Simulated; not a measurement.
Reaction (ligand exchange at the Si–N bond): `BN[SiH2]NC` + NH₃ → `CN[SiH2]N` + `BN`

Program: an electronic-structure code. Geometries: PBE0-D4/def2-TZVP. ΔE: electronic, gas phase. CCSD(T)/CBS adds triple-zeta CCSD(T) − MP2 to the extrapolated MP2 energy (def2 sets, frozen cores). This one scheme is used for every species. DFT in def2-TZVPP. B3LYP here is the variant with VWN-RPA as its local correlation; programs differ in this. Each species was taken in one conformer, which may not be the lowest.

| level | ΔE (kJ/mol) | difference from CCSD(T)/CBS |
| --- | --- | --- |
| PBE-D4 | -5.6 | -3.5 |
| B3LYP-D4 | -5.0 | -2.9 |
| B2PLYP | -6.6 | -4.5 |
| PBE0 | -8.4 | -6.3 |
| B3LYP | -9.7 | -7.6 |
| HF/def2-TZVPP | -7.6 | -5.5 |
| CCSD/def2-TZVPP | -3.1 | -1.0 |
| CCSD(T)/def2-TZVPP | -1.9 | 0.2 |
| HF/def2-QZVPP | -7.5 | -5.4 |
| SCS-MP2/def2-QZVPP | -2.8 | -0.7 |
| CCSD(T)/CBS | -2.1 | 0 |

Largest T1 diagnostic among the species: 0.012.

The D4 term adds +4.7 kJ/mol with B3LYP and +2.9 kJ/mol with PBE0; it sums over pairs of atoms, weighted by their polarisabilities, and B3LYP, whose exchange is more repulsive, gets the larger term. In def2-TZVPP, CCSD(T) changes the Hartree–Fock value by +5.7 kJ/mol (the triples alone add +1.2 kJ/mol) and MP2 changes it by +5.8 kJ/mol.

CCSD(T)/CBS has its own doubt, a few kJ/mol and more with outer-core shells, so smaller differences from it don't rank the levels.

Wall times of runs on species here (4 to 14 atoms): PBE0-D4/def2-TZVPP single point (4 runs), 0.46 to 3.5 s each; CCSD(T)/def2-TZVPP single point (4 runs), 1.6 s to 4.5 min each. They ran on 2 to 4 threads of various AMD EPYC and Arm Neoverse processors (where recorded). Some hosts were shared with other jobs. The program was a development build.
